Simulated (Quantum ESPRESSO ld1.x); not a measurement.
Input (ld1.x (Quantum ESPRESSO 7.5)):

```
 &input
    atom='Pa',
    iswitch=1,
    rel=2,
    dft='REVPBE',
    config='[Ar] 3d8',
    rel_dist='energy',
    verbosity='high',
    lsmall=.true.,
    prefix='ld1',
    max_out_wfc=37,
    file_charge='ld1.rho',
 /
```

Command: `OMP_NUM_THREADS=1 ld1.x < ld1.in > ld1.out`

Output:

```
     Program LD1 v.7.5 starts

     --------------------------- All-electron run ----------------------------

     dirac relativistic calculation

     atomic number is 91.00
     dft =REVPBE   lsd =0 sic =0 latt =0  beta=0.20 tr2=1.0E-14
     Exchange-correlation= REVPBE
                           (   1   4   4   4   0   0   0)
     mesh =2141 r(mesh) = 100.39782 a.u. xmin = -8.00 dx = 0.00800
     1 Ry =  13.60569312 eV, c = 137.03599908

     n l j   nl                  e(Ry)          e(Ha)          e(eV)
     Spin orbit split results
     1 0 0.5 1S 1( 2.00)   -8617.934184489   -4308.967092245-117252.9678683
     2 0 0.5 2S 1( 2.00)   -1861.109374632    -930.554687316 -25321.6830196
     2 1 0.5 2P 1( 2.00)   -1807.223342489    -903.611671245 -24588.5262026
     2 1 1.5 2P 1( 4.00)   -1538.519517430    -769.259758715 -20932.6244179
     3 0 0.5 3S 1( 2.00)    -683.451476005    -341.725738002  -9298.8310470
     3 1 0.5 3P 1( 2.00)    -660.508448534    -330.254224267  -8986.6752559
     3 1 1.5 3P 1( 4.00)    -594.399134406    -297.199567203  -8087.2122153
     3 2 1.5 3D 1( 4.00)    -560.537024502    -280.268512251  -7626.4947394
     3 2 2.5 3D 1( 4.00)    -546.640758539    -273.320379269  -7437.4264092
     Averaged results
     1 0     1S 1( 2.00)   -8617.934184489   -4308.967092245-117252.9678683
     2 0     2S 1( 2.00)   -1861.109374632    -930.554687316 -25321.6830196
     2 1     2P 1( 6.00)   -1628.087459117    -814.043729558 -22151.2583461
     3 0     3S 1( 2.00)    -683.451476005    -341.725738002  -9298.8310470
     3 1     3P 1( 6.00)    -616.435572448    -308.217786224  -8387.0332288
     3 2     3D 1( 8.00)    -552.199264924    -276.099632462  -7513.0537413

     final scf error:  6.9E-16 reached in  24 iterations

     Etot =  -46544.539807 Ry,  -23272.269903 Ha, -633270.725164 eV

     Ekin =   58186.331511 Ry,   29093.165756 Ha,  791665.370495 eV
     Encl = -110631.850654 Ry,  -55315.925327 Ha,-1505223.009625 eV
     Eh   =    6503.488091 Ry,    3251.744045 Ha,   88484.463192 eV
     Exc  =    -602.508755 Ry,    -301.254378 Ha,   -8197.549226 eV

     normalization and overlap integrals

     s(1S/1S) =  1.000000  <r> =   0.0139  <r2> =    0.0003  r(max) =   0.0083
     LC norm =  0.87550782 + SC norm =  0.12449218 =  1.00000000
     s(1S/2S) = -0.000000
     s(1S/3S) = -0.000000
     s(2S/2S) =  1.000000  <r> =   0.0572  <r2> =    0.0040  r(max) =   0.0491
     LC norm =  0.97056053 + SC norm =  0.02943947 =  1.00000000
     s(2S/3S) =  0.000000
     s(2P/2P) =  1.000000  <r> =   0.0464  <r2> =    0.0027  r(max) =   0.0359
     LC norm =  0.97050245 + SC norm =  0.02949755 =  1.00000000
     s(2P/3P) =  0.000000
     s(2P/2P) =  1.000000  <r> =   0.0564  <r2> =    0.0039  r(max) =   0.0439
     LC norm =  0.97489751 + SC norm =  0.02510249 =  1.00000000
     s(2P/3P) =  0.000000
     s(3S/3S) =  1.000000  <r> =   0.1454  <r2> =    0.0243  r(max) =   0.1366
     LC norm =  0.98933108 + SC norm =  0.01066892 =  1.00000000
     s(3P/3P) =  1.000000  <r> =   0.1362  <r2> =    0.0217  r(max) =   0.1271
     LC norm =  0.98941209 + SC norm =  0.01058791 =  1.00000000
     s(3P/3P) =  1.000000  <r> =   0.1525  <r2> =    0.0270  r(max) =   0.1433
     LC norm =  0.99061556 + SC norm =  0.00938444 =  1.00000000
     s(3D/3D) =  1.000000  <r> =   0.1309  <r2> =    0.0199  r(max) =   0.1100
     LC norm =  0.99081387 + SC norm =  0.00918613 =  1.00000000
     s(3D/3D) =  1.000000  <r> =   0.1357  <r2> =    0.0213  r(max) =   0.1136
     LC norm =  0.99111570 + SC norm =  0.00888430 =  1.00000000

     LC charge = 25.38039848 + SC charge =  0.61960152 = 26.00000000

     ------------------------ End of All-electron run ------------------------
```

Run on one thread of a shared host, so times are rough (Intel(R) Xeon(R) Processor @ 2.60GHz): 0.39 s of CPU time, 1.4 s wall, 24 iterations on 2141 mesh points.
